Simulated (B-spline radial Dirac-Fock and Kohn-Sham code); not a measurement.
Magnetic form factor of the 6d shell of Bh⁺

System: the Bh⁺ ion in the configuration 1s2 2s2 2p6 3s2 3p6 3d10 4s2 4p6 4d10 4f14 5s2 5p6 5d10 5f14 6s2 6p6 6d4 7s2 (predicted ground configuration).

Calculated with an atomic code on a B-spline grid, using Dirac-Fock orbitals of the configuration average with a finite nucleus. ⟨j_K⟩ is the integral of the 6d radial density with the spherical Bessel function j_K(4πsr), s = sin θ/λ.

```tsv
s (Å⁻¹)	⟨j0⟩	⟨j2⟩	⟨j4⟩
0	1.0000	0.0000	0.0000
0.05	0.9159	0.0330	0.0005
0.1	0.7044	0.1093	0.0063
0.15	0.4533	0.1832	0.0235
0.2	0.2366	0.2226	0.0507
0.25	0.0869	0.2216	0.0797
0.3	0.0024	0.1918	0.1023
0.35	-0.0334	0.1484	0.1144
0.4	-0.0392	0.1036	0.1156
0.45	-0.0298	0.0646	0.1081
0.5	-0.0151	0.0345	0.0949
0.6	0.0103	0.0006	0.0621
0.7	0.0211	-0.0078	0.0327
0.8	0.0200	-0.0041	0.0126
0.9	0.0136	0.0026	0.0018
1	0.0065	0.0079	-0.0021
1.1	0.0013	0.0105	-0.0019
1.2	-0.0016	0.0106	0.0003
1.4	-0.0019	0.0068	0.0049
1.6	0.0008	0.0023	0.0066
```

Radial moments of the shell: ⟨r²⟩ = 4.773, ⟨r⁴⟩ = 39.50, ⟨r⁶⟩ = 536.3 in powers of bohr.
